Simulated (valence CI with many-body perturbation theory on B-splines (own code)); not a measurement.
# E1 transitions of Sg XXIV

Method: valence CI with perturbative core correlation (CI+MBPT): five valence electrons over a frozen Dirac-Fock core [Xe] 4f14 5d10, a basis of 7 s, 7 p, 7 d, 7 f, 4 g, 2 h functions for each j, with the one-electron correlation potential Σ1, the two-electron term Σ2, the three-electron term Σ3, Breit, model QED; selected CI, second order for the rest (own B-spline code, finite nucleus).

No measured spectrum was set against this ion. As an estimate, terms of the open shell hold to a few per cent of their energy, and close levels can change places; configurations with another count of f electrons can be misplaced by thousands of cm⁻¹. Core correlation moves these levels by up to 14000 cm⁻¹, and in measured spectra 5 to 20 % of such shifts remained as error; rates that hang on mixing are uncertain with them. Among the levels kept, up to 380 cm⁻¹ of a level comes from second order outside the variational space, and about a tenth of that is noise between levels of different J, which matters for small intervals. The start configuration was taken from a lighter ion of the sequence.

Lines 101 to 145 of 145 in falling wavelength, among levels below 18.000 eV, chosen from the strongest by gf and those to the six lowest levels. Wavelengths and rates use the calculated energies, so an error of 2000 cm⁻¹ moves a line at 1341 Å by 2.7 % and its rate by three times that or more. Electric multipoles are in the length gauge, E1 and E2 with the static RPA response of the core. Weak lines are less certain than strong ones. Lines between different terms over intervals too small for the method are left out, as are lines whose strength nearly cancels. The highest levels of a list are the least certain.

Levels are named by their leading jj configuration (3d3/2^4 stands for four electrons in 3d with j = 3/2), which in mixed levels can hold well under half, so a name can repeat and another be missing. Letters in brackets count levels of one name in rising energy.

```csv
λ vac (Å),Upper,Lower,A (s⁻¹),S (a.u.) with core polarisation,S without
1341,(5f5/2^3 5f7/2 6s) J=9/2 [a],(5f5/2^2 5f7/2 6s^2) J=9/2 [a],5.44e+04,6.48e-04,9.48e-04
1340,(5f5/2^3 5f7/2 6s) J=7/2 [a],(5f5/2^2 5f7/2 6s^2) J=5/2 [a],5.28e+04,5.01e-04,7.35e-04
1331,(5f5/2^4 6s) J=5/2,(5f5/2^3 6s^2) J=5/2,2.07e+04,1.45e-04,2.15e-04
1318,(5f5/2^3 5f7/2 6s) J=3/2,(5f5/2^2 5f7/2 6s^2) J=3/2 [a],1.88e+04,8.52e-05,1.25e-04
1316,(5f5/2^3 5f7/2 6s) J=3/2,(5f5/2^2 5f7/2 6s^2) J=5/2 [a],8.06e+03,3.63e-05,5.24e-05
1307,(5f5/2^3 5f7/2 6s) J=13/2,(5f5/2^2 5f7/2 6s^2) J=13/2,1.04e+02,1.61e-06,2.27e-06
1307,(5f5/2^3 5f7/2 6s) J=5/2 [a],(5f5/2^2 5f7/2 6s^2) J=7/2 [a],6.89e+02,4.55e-06,6.60e-06
1271,(5f5/2^3 5f7/2 6s) J=5/2 [a],(5f5/2^2 5f7/2 6s^2) J=3/2 [a],3.74e+04,2.27e-04,3.33e-04
1269,(5f5/2^3 5f7/2 6s) J=5/2 [a],(5f5/2^2 5f7/2 6s^2) J=5/2 [a],7.14e+04,4.32e-04,6.33e-04
1242,(5f5/2^3 5f7/2 6s) J=7/2 [b],(5f5/2^2 5f7/2 6s^2) J=7/2 [a],3.27e+03,2.48e-05,3.66e-05
1230,(5f5/2^3 5f7/2 6s) J=9/2 [b],(5f5/2^2 5f7/2 6s^2) J=7/2 [a],2.74e+04,2.52e-04,3.72e-04
1228,(5f5/2^3 5f7/2 6s) J=7/2 [a],(5f5/2^2 5f7/2 6s^2) J=9/2 [a],3.92e+03,2.86e-05,4.12e-05
1213,(5f5/2^3 5f7/2 6s) J=11/2 [a],(5f5/2^2 5f7/2 6s^2) J=11/2 [a],1.04e+03,1.10e-05,1.62e-05
1212,(5f5/2^3 5f7/2 6s) J=5/2 [b],(5f5/2^2 5f7/2 6s^2) J=7/2 [a],3.84e+03,2.02e-05,2.92e-05
1208,(5f5/2^3 5f7/2 6s) J=7/2 [b],(5f5/2^2 5f7/2 6s^2) J=5/2 [a],6.67e+04,4.64e-04,6.79e-04
1198,(5f5/2^3 5f7/2 6s) J=15/2,(5f5/2^2 5f7/2 6s^2) J=13/2,8.39e+02,1.14e-05,1.72e-05
1184,(5f5/2^4 6s) J=7/2,(5f5/2^3 6s^2) J=9/2,4.11e+02,2.69e-06,3.76e-06
1181,(5f5/2^3 5f7/2 6s) J=5/2 [b],(5f5/2^2 5f7/2 6s^2) J=3/2 [a],6.77e+02,3.31e-06,4.68e-06
1179,(5f5/2^3 5f7/2 6s) J=5/2 [b],(5f5/2^2 5f7/2 6s^2) J=5/2 [a],2.45e+03,1.19e-05,1.71e-05
1171,(5f5/2^4 6s) J=3/2,(5f5/2^3 6s^2) J=3/2,2.07e+05,6.54e-04,9.61e-04
1146,(5f5/2^3 5f7/2 6s) J=11/2 [b],(5f5/2^2 5f7/2 6s^2) J=13/2,1.39e+04,1.24e-04,1.82e-04
1139,(5f5/2^3 5f7/2 6s) J=9/2 [a],(5f5/2^2 5f7/2 6s^2) J=11/2 [a],2.37e+00,1.73e-08,3.15e-08
1120,(5f5/2^4 6s) J=5/2,(5f5/2^3 6s^2) J=3/2,3.87e+05,1.61e-03,2.36e-03
1116,(5f5/2^3 5f7/2 6s) J=7/2 [b],(5f5/2^2 5f7/2 6s^2) J=9/2 [a],8.73e+02,4.79e-06,7.07e-06
1106,(5f5/2^3 5f7/2 6s) J=9/2 [b],(5f5/2^2 5f7/2 6s^2) J=9/2 [a],2.25e+04,1.50e-04,2.19e-04
1073,(5f5/2^3 5f7/2 6s) J=11/2 [b],(5f5/2^2 5f7/2 6s^2) J=9/2 [a],2.70e+04,1.98e-04,2.87e-04
1046,(5f5/2^3 5f7/2 6s) J=13/2,(5f5/2^2 5f7/2 6s^2) J=11/2 [a],1.27e+03,1.00e-05,1.50e-05
1042,(5f5/2^4 6s) J=9/2,(5f5/2^3 6s^2) J=9/2,1.78e+04,9.93e-05,1.45e-04
1032,(5f5/2^3 5f7/2 6s) J=3/2,(5f5/2^3 6s^2) J=5/2,2.93e+03,6.36e-06,9.25e-06
1003,(5f5/2^3 5f7/2 6s) J=5/2 [a],(5f5/2^3 6s^2) J=5/2,1.22e+04,3.66e-05,5.34e-05
964.7,(5f5/2^3 5f7/2 6s) J=7/2 [b],(5f5/2^3 6s^2) J=5/2,4.37e+03,1.55e-05,2.31e-05
964.5,(5f5/2^3 5f7/2 6s) J=9/2 [b],(5f5/2^2 5f7/2 6s^2) J=11/2 [a],1.33e+02,5.88e-07,8.93e-07
946.4,(5f5/2^3 5f7/2 6s) J=5/2 [b],(5f5/2^3 6s^2) J=5/2,1.45e+04,3.64e-05,5.27e-05
943.5,(5f5/2^3 5f7/2 6s) J=1/2,(5f5/2^3 6s^2) J=3/2,3.22e+04,2.67e-05,3.93e-05
939.5,(5f5/2^3 5f7/2 6s) J=11/2 [b],(5f5/2^2 5f7/2 6s^2) J=11/2 [a],2.18e+00,1.07e-08,1.11e-08
900.4,(5f5/2^3 5f7/2 6s) J=3/2,(5f5/2^3 6s^2) J=3/2,8.77e+04,1.26e-04,1.87e-04
878.1,(5f5/2^3 5f7/2 6s) J=5/2 [a],(5f5/2^3 6s^2) J=3/2,1.08e+05,2.16e-04,3.17e-04
838.8,(5f5/2^3 5f7/2 6s) J=11/2 [a],(5f5/2^3 6s^2) J=9/2,5.30e+02,1.85e-06,2.81e-06
834.3,(5f5/2^3 5f7/2 6s) J=5/2 [b],(5f5/2^3 6s^2) J=3/2,1.19e+02,2.04e-07,3.82e-07
813.0,(5f5/2^4 6s) J=1/2,(5f5/2^3 6s^2) J=3/2,7.23e+03,3.83e-06,4.98e-06
802.7,(5f5/2^3 5f7/2 6s) J=9/2 [a],(5f5/2^3 6s^2) J=9/2,6.76e+04,1.73e-04,2.52e-04
760.6,(5f5/2^3 5f7/2 6s) J=7/2 [a],(5f5/2^3 6s^2) J=9/2,5.08e+03,8.83e-06,1.25e-05
716.3,(5f5/2^3 5f7/2 6s) J=7/2 [b],(5f5/2^3 6s^2) J=9/2,1.23e+02,1.79e-07,2.82e-07
712.0,(5f5/2^3 5f7/2 6s) J=9/2 [b],(5f5/2^3 6s^2) J=9/2,1.47e+02,2.62e-07,3.69e-07
698.4,(5f5/2^3 5f7/2 6s) J=11/2 [b],(5f5/2^3 6s^2) J=9/2,1.26e+04,2.55e-05,3.74e-05
```

Timing: the calculation behind this took 27 min of wall time on one thread of Arm Neoverse V1. The host was shared with other jobs.
